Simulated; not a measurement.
Q: Coulomb parameter of the 3d shell of the chromium ion Cr2+ in the model configuration [Ar] 3d3 4s1, as a second difference U = [E(n + 0.25) + E(n - 0.25) - 2 E(n)] / (0.25)^2 with all orbitals relaxed. "Bare": the charge of the atom changes with n. "Screened": the 4s shell takes up the change at fixed total charge, which measures U(3d,3d) + U(4s,4s) - 2 U(3d,4s). Calculated with a radial shooting solver on a logarithmic mesh with Libxc functionals: scalar-relativistic Kohn-Sham, PBE, spin-unpolarised, spherical densities, point nucleus. Estimate both.

A: U(bare) = 16.218 eV, U(screened by 4s) = 3.899 eV, against the Slater integral F0(3d,3d) = 22.086 eV with frozen orbitals.

Timing: 5 timed runs behind this needed 0.11 s of wall time each, on one thread (processor not recorded).
